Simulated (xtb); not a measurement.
xtb input (GFN2-xTB):

```bash
xtb mol.xyz --gfn 2 --ohess tight --chrg 1 --uhf 1
```
mol.xyz:
```
2

Cs    -1.12075987    -0.76142512    -0.98546601
I      1.09787565     0.83430296     0.96790062
```

Output:

```
-----------------------------------------------------------
     |                   =====================                   |
     |                           x T B                           |
     |                   =====================                   |
     |                         S. Grimme                         |
     |          Mulliken Center for Theoretical Chemistry        |
     |                    University of Bonn                     |
      -----------------------------------------------------------

   xtb is free software: you can redistribute it and/or modify it under
   the terms of the GNU Lesser General Public License as published by
   the Free Software Foundation, either version 3 of the License, or
   (at your option) any later version.

   xtb is distributed in the hope that it will be useful,
   but WITHOUT ANY WARRANTY; without even the implied warranty of
   MERCHANTABILITY or FITNESS FOR A PARTICULAR PURPOSE.  See the
   GNU Lesser General Public License for more details.

   Cite this work as:
   * C. Bannwarth, E. Caldeweyher, S. Ehlert, A. Hansen, P. Pracht,
     J. Seibert, S. Spicher, S. Grimme, WIREs Comput. Mol. Sci., 2020, 11,
     e01493. DOI: 10.1002/wcms.1493

   for GFN2-xTB:
   * C. Bannwarth, S. Ehlert and S. Grimme., J. Chem. Theory Comput., 2019,
     15, 1652-1671. DOI: 10.1021/acs.jctc.8b01176
   for GFN1-xTB:
   * S. Grimme, C. Bannwarth, P. Shushkov, J. Chem. Theory Comput., 2017,
     13, 1989-2009. DOI: 10.1021/acs.jctc.7b00118
   for GFN0-xTB:
   * P. Pracht, E. Caldeweyher, S. Ehlert, S. Grimme, ChemRxiv, 2019, preprint.
     DOI: 10.26434/chemrxiv.8326202.v1
   for GFN-FF:
   * S. Spicher and S. Grimme, Angew. Chem. Int. Ed., 2020, 59, 15665-15673.
     DOI: 10.1002/anie.202004239

   for ALPB and GBSA implicit solvation:
   * S. Ehlert, M. Stahn, S. Spicher, S. Grimme, J. Chem. Theory Comput.,
     2021, 17, 4250-4261. DOI: 10.1021/acs.jctc.1c00471

   for ddCOSMO and CPCM-X implicit solvation:
   * M. Stahn, S. Ehlert, S. Grimme, J. Phys. Chem. A,
     2023, XX, XXXX-XXXX. DOI: 10.1021/acs.jpca.3c04382

   for DFT-D4:
   * E. Caldeweyher, C. Bannwarth and S. Grimme, J. Chem. Phys., 2017,
     147, 034112. DOI: 10.1063/1.4993215
   * E. Caldeweyher, S. Ehlert, A. Hansen, H. Neugebauer, S. Spicher,
     C. Bannwarth and S. Grimme, J. Chem. Phys., 2019, 150, 154122.
     DOI: 10.1063/1.5090222
   * E. Caldeweyher, J.-M. Mewes, S. Ehlert and S. Grimme, Phys. Chem. Chem. Phys.
     2020, 22, 8499-8512. DOI: 10.1039/D0CP00502A

   for sTDA-xTB:
   * S. Grimme and C. Bannwarth, J. Chem. Phys., 2016, 145, 054103.
     DOI: 10.1063/1.4959605

   in the mass-spec context:
   * V. Asgeirsson, C. Bauer and S. Grimme, Chem. Sci., 2017, 8, 4879.
[...]

 ---------------------------------------------------------------------------
     #   Z sym  total        # sym  WBO       # sym  WBO       # sym  WBO
 ---------------------------------------------------------------------------
     1  55 Cs   0.345 --     2 I    0.345
     2  53 I    0.345 --     1 Cs   0.345
 ---------------------------------------------------------------------------

Topologies differ in total number of bonds
Writing topology from bond orders to xtbtopo.mol

molecular dipole:
                 x           y           z       tot (Debye)
 q only:       -1.455      -0.962      -1.279
   full:       -1.686      -1.128      -1.482       6.385
molecular quadrupole (traceless):
                xx          xy          yy          xz          yz          zz
 q only:        2.023       5.718      -2.192       7.220       5.031       0.169
  q+dip:        2.444       6.928      -2.645       8.736       6.095       0.201
   full:        2.127       5.961      -2.313       7.552       5.244       0.186

           -------------------------------------------------
Molecule has the following symmetry elements: (Cinf) (sigma)
It seems to be the Cinfv point group
          |                Geometry Summary                 |
           -------------------------------------------------

      molecular mass/u    :      259.8099239
   center of mass at/Å    :       -0.0398669       0.0159949      -0.0338088
  moments of inertia/u·Å² :       -0.3576699E-13   0.9015473E+03   0.9015473E+03
rotational constants/cm⁻¹ :       -0.4713182E+15   0.1869856E-01   0.1869856E-01

           -------------------------------------------------
          |               Frequency Printout                |
           -------------------------------------------------
 vibrational frequencies (cm⁻¹)
eigval :        0.00     0.00     0.00     0.00     0.00    52.11
 reduced masses (amu)
   1:129.97   2:129.97   3:129.97   4:129.84   5:129.84   6:129.84
 IR intensities (km·mol⁻¹)
   1:  3.75   2:  3.75   3:  3.75   4:  1.81   5:  1.81   6:  2.02
 Raman intensities (Ä⁴*amu⁻¹)
   1:  0.00   2:  0.00   3:  0.00   4:  0.00   5:  0.00   6:  0.00
 output can be read by thermo (or use thermo option).
 writing <g98.out> molden fake output.
 recommended (thermochemical) frequency scaling factor: 1.0
           -------------------------------------------------
          |             Thermodynamic Functions             |
           -------------------------------------------------

cin symmetry found (for desy threshold:  0.10E+00) used in thermo

          ...................................................
          :                      SETUP                      :
          :.................................................:
          :  # frequencies                           1      :
          :  # imaginary freq.                       0      :
          :  linear?                              true      :
          :  only rotor calc.                    false      :
          :  symmetry                              cin      :
          :  rotational number                       1      :
          :  scaling factor                  1.0000000      :
          :  rotor cutoff                   50.0000000 cm⁻¹ :
          :  imag. cutoff                  -20.0000000 cm⁻¹ :
          :.................................................:

    mode    ω/cm⁻¹     T·S(HO)/kcal·mol⁻¹    T·S(FR)/kcal·mol⁻¹   T·S(vib)
   ------------------------------------------------------------------------
       1     52.11    -1.41191 ( 54.13%)    -1.04413 ( 45.87%)    -1.24320
   ------------------------------------------------------------------------

   temp. (K)  partition function   enthalpy   heat capacity  entropy
                                   cal/mol     cal/K/mol   cal/K/mol   J/K/mol
 298.15  VIB   4.50                  521.120      1.526      4.170
         ROT  0.111E+05              592.502      1.987     20.495
         INT  0.498E+05             1113.622      3.513     24.665
         TR   0.405E+28             1481.254      4.968     42.545
         TOT                        2594.8756     8.4812    67.2094   281.2040

       T/K    H(0)-H(T)+PV         H(T)/Eh          T*S/Eh         G(T)/Eh
   ------------------------------------------------------------------------
    298.15    0.413520E-02    0.425392E-02    0.319333E-01   -0.276794E-01
   ------------------------------------------------------------------------

         :::::::::::::::::::::::::::::::::::::::::::::::::::::
         ::                  THERMODYNAMIC                  ::
         :::::::::::::::::::::::::::::::::::::::::::::::::::::
         :: total free energy          -3.635559596511 Eh   ::
         ::.................................................::
         :: total energy               -3.607880173857 Eh   ::
         :: zero point energy           0.000118720972 Eh   ::
         :: G(RRHO) w/o ZPVE           -0.027798143626 Eh   ::
         :: G(RRHO) contrib.           -0.027679422654 Eh   ::
         :::::::::::::::::::::::::::::::::::::::::::::::::::::

optimized geometry written to: xtbopt.xyz

           -------------------------------------------------
          | TOTAL ENERGY               -3.607880173857 Eh   |
Note: The following floating-point exceptions are signalling: IEEE_UNDERFLOW_FLAG IEEE_DENORMAL
normal termination of xtb
          | TOTAL ENTHALPY             -3.603626255347 Eh   |
          | TOTAL FREE ENERGY          -3.635559596511 Eh   |
          | GRADIENT NORM               0.000000754679 Eh/α |
          | HOMO-LUMO GAP               3.544887011395 eV   |
           -------------------------------------------------

------------------------------------------------------------------------
------------------------------------------------------------------------
 total:
 SCF:
 ANC optimizer:
 analytical hessian:
```
